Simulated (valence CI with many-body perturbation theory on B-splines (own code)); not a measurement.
## Ds²⁹⁺: electric-dipole lines

Level of theory: configuration interaction combined with many-body perturbation theory (CI+MBPT): three valence electrons over a frozen Dirac-Fock core [Xe] 4f14 5d10, radial functions for each j: 7 s, 7 p, 7 d, 7 f, 4 g, 2 h, with the one-electron correlation potential Σ1, the two-electron term Σ2, the three-electron term Σ3, Breit, model QED; selected CI, second order for the rest, scaled by the run's own slope (own B-spline code, finite nucleus).

No measured spectrum was set against this ion. As an estimate, large intervals hold to a few tenths of a per cent, small ones and those within an open d or f shell to about a per cent. Excitations out of the core, of the other parity, are not computed and may begin above about 154 eV (a cautious bound); beyond it only levels of the ground parity were kept, without lifetimes. The start configuration was taken from a lighter ion of the sequence.

Lines 101 to 150 of 569 in falling wavelength, among levels below 153.69 eV, chosen from the strongest by gf and those to the six lowest levels. Wavelengths and rates use the calculated energies. Electric multipoles are in the length gauge, E1 and E2 with the static RPA response of the core. Weak lines are less certain than strong ones. Lines between different terms over intervals too small for the method are left out, as are lines whose strength nearly cancels. The highest levels of a list are the least certain.

Levels are named by their leading jj configuration (3d3/2^4 stands for four electrons in 3d with j = 3/2), which in mixed levels can hold well under half, so a name can repeat and another be missing. Letters in brackets count levels of one name in rising energy.

```tsv
λ vac (nm)	Upper	Lower	A (s⁻¹)	S (a.u.)
25.89	(5f5/2 6p1/2 6p3/2) J=3/2 [b]	(5f5/2 6s 6p3/2) J=5/2 [b]	1.92e+09	6.59e-02
25.89	(5f7/2 6s 6p1/2) J=5/2	(5f7/2 6s^2) J=7/2	6.30e+09	3.24e-01
25.85	(5f5/2 5f7/2 6p1/2) J=11/2 [a]	(5f5/2 5f7/2 6s) J=11/2 [a]	6.87e+09	7.03e-01
25.81	(5f5/2 5f7/2 6p1/2) J=9/2 [a]	(5f5/2 5f7/2 6s) J=11/2 [a]	7.94e+09	6.74e-01
25.81	(5f7/2 6s 6p1/2) J=7/2 [b]	(5f7/2 6s^2) J=7/2	6.86e+09	4.66e-01
25.79	(5f5/2 5f7/2 6p1/2) J=13/2	(5f5/2 5f7/2 6s) J=13/2	7.10e+09	8.41e-01
25.77	(5f5/2^2 6p1/2) J=3/2	(5f5/2^2 6s) J=5/2	1.34e+10	4.53e-01
25.75	(5f5/2 5f7/2 6p1/2) J=7/2 [b]	(5f5/2 5f7/2 6s) J=7/2 [b]	5.02e+09	3.39e-01
25.75	(5f5/2 5f7/2 6p1/2) J=9/2 [b]	(5f5/2 5f7/2 6s) J=9/2 [b]	6.06e+09	5.11e-01
25.75	(5f5/2 5f7/2 6p1/2) J=7/2 [a]	(5f5/2 5f7/2 6s) J=9/2 [a]	1.97e+09	1.32e-01
25.69	(5f7/2^2 6p1/2) J=11/2	(5f7/2^2 6s) J=13/2	1.18e+10	1.19e+00
25.68	(5f5/2 5f7/2 6p1/2) J=1/2	(5f5/2 5f7/2 6s) J=3/2 [a]	5.25e+09	8.77e-02
25.66	(5f7/2 6p1/2 6p3/2) J=7/2 [a]	(5f7/2 6s 6p3/2) J=5/2	6.90e+08	4.61e-02
25.65	(5f7/2^2 6p1/2) J=7/2	(5f7/2^2 6s) J=9/2	1.29e+10	8.60e-01
25.63	(5f5/2 5f7/2 6p1/2) J=5/2 [a]	(5f5/2 5f7/2 6s) J=7/2 [a]	8.17e+09	4.07e-01
25.63	(5f7/2^2 6p1/2) J=3/2	(5f7/2^2 6s) J=5/2	1.43e+10	4.76e-01
25.62	(5f5/2^2 6p1/2) J=7/2	(5f5/2^2 6s) J=9/2	1.21e+10	8.00e-01
25.59	(5f5/2 6p1/2 6p3/2) J=5/2 [a]	(5f5/2 6s 6p3/2) J=3/2 [a]	2.13e+09	1.06e-01
25.57	(5f5/2 5f7/2 6p1/2) J=5/2 [b]	(5f5/2 5f7/2 6s) J=5/2 [b]	7.29e+09	3.61e-01
25.57	(5f5/2 5f7/2 6p1/2) J=5/2 [b]	(5f5/2 5f7/2 6s) J=3/2 [a]	5.38e+09	2.66e-01
25.55	(5f5/2 6s 6p1/2) J=3/2	(5f5/2 5f7/2^2) J=5/2 [b]	2.70e+09	8.90e-02
25.50	(5f5/2 5f7/2 6p1/2) J=7/2 [b]	(5f5/2 5f7/2 6s) J=5/2 [a]	4.12e+09	2.70e-01
25.48	(5f7/2 6p1/2 6p3/2) J=5/2 [a]	(5f7/2 6s 6p3/2) J=5/2	3.69e+09	1.81e-01
25.47	(5f5/2 6s 6p1/2) J=5/2 [b]	(5f5/2 5f7/2^2) J=5/2 [b]	2.98e+09	1.46e-01
25.44	(5f5/2 5f7/2 6p1/2) J=7/2 [b]	(5f5/2 5f7/2 6s) J=9/2 [b]	4.14e+09	2.69e-01
25.41	(5f7/2^2 6p1/2) J=5/2	(5f7/2^2 6s) J=5/2	7.84e+09	3.81e-01
25.41	(5f5/2 5f7/2 6p1/2) J=3/2 [b]	(5f5/2 5f7/2 6s) J=3/2 [b]	7.00e+09	2.27e-01
25.40	(5f5/2 5f7/2 6p1/2) J=11/2 [b]	(5f5/2 5f7/2 6s) J=13/2	1.19e+10	1.16e+00
25.32	(5f5/2 6p1/2 6p3/2) J=3/2 [a]	(5f5/2 6s 6p3/2) J=1/2	3.18e+09	1.02e-01
25.31	(5f5/2^2 6p1/2) J=3/2	(5f5/2^2 6s) J=3/2	3.31e+09	1.06e-01
25.25	(5f7/2^2 6p1/2) J=9/2	(5f7/2^2 6s) J=9/2	7.22e+09	5.74e-01
25.24	(5f5/2 5f7/2 6p1/2) J=9/2 [b]	(5f5/2 5f7/2 6s) J=7/2 [a]	2.46e+09	1.95e-01
25.22	(5f7/2^2 6p1/2) J=13/2	(5f7/2^2 6s) J=13/2	7.39e+09	8.19e-01
25.20	(6s 6p1/2^2) J=1/2	(6s^2 6p1/2) J=1/2	1.26e+10	2.00e-01
25.17	(5f5/2 6p1/2 6p3/2) J=7/2 [a]	(5f5/2 6s 6p3/2) J=5/2 [a]	4.34e+09	2.73e-01
25.13	(5f5/2 6p1/2 6p3/2) J=5/2 [a]	(5f5/2 6s 6p3/2) J=5/2 [a]	5.96e+09	2.80e-01
25.12	(5f7/2^2 6p1/2) J=1/2	(5f7/2^2 6s) J=1/2	1.51e+10	2.37e-01
25.08	(5f7/2 6p1/2 6p3/2) J=7/2 [b]	(5f7/2 6s 6p3/2) J=5/2	5.90e+09	3.67e-01
25.06	(5f5/2 6p1/2 6p3/2) J=7/2 [a]	(5f5/2 6s 6p3/2) J=7/2 [a]	7.51e+09	4.67e-01
25.03	(5f5/2 6p1/2 6p3/2) J=5/2 [a]	(5f5/2 6s 6p3/2) J=7/2 [a]	6.99e+09	3.25e-01
25.02	(5f5/2^2 6p1/2) J=7/2	(5f5/2^2 6s) J=7/2	5.26e+09	3.25e-01
25.01	(5f5/2 5f7/2 6p1/2) J=3/2 [a]	(5f5/2 5f7/2 6s) J=5/2 [a]	1.26e+09	3.89e-02
24.96	(5f5/2 6p1/2^2) J=5/2	(5f5/2 6s 6p1/2) J=5/2 [b]	1.29e+10	5.94e-01
24.96	(5f5/2^2 6p1/2) J=5/2	(5f5/2^2 6s) J=7/2	2.31e+07	1.06e-03
24.94	(5f5/2 5f7/2 6p1/2) J=7/2 [b]	(5f5/2 5f7/2 6s) J=7/2 [a]	5.81e+08	3.56e-02
24.93	(5f7/2 6p1/2 6p3/2) J=7/2 [a]	(5f7/2 6s 6p3/2) J=7/2	4.04e+09	2.47e-01
24.91	(5f5/2 6p1/2 6p3/2) J=3/2 [a]	(5f5/2 6s 6p3/2) J=3/2 [a]	5.60e+09	1.71e-01
24.91	(5f7/2 6p1/2 6p3/2) J=3/2	(5f7/2 6s 6p3/2) J=3/2	4.13e+09	1.26e-01
24.90	(5f7/2 6p1/2 6p3/2) J=7/2 [a]	(5f7/2 6s 6p3/2) J=9/2	1.03e+10	6.26e-01
24.90	(5f5/2 5f7/2 6p1/2) J=9/2 [b]	(5f5/2 5f7/2 6s) J=11/2 [a]	4.06e+09	3.09e-01
```

Run time: the calculation behind this took 95 s of wall time on one thread of Intel Xeon at 2.3 GHz. The host was shared, so the time is rough.
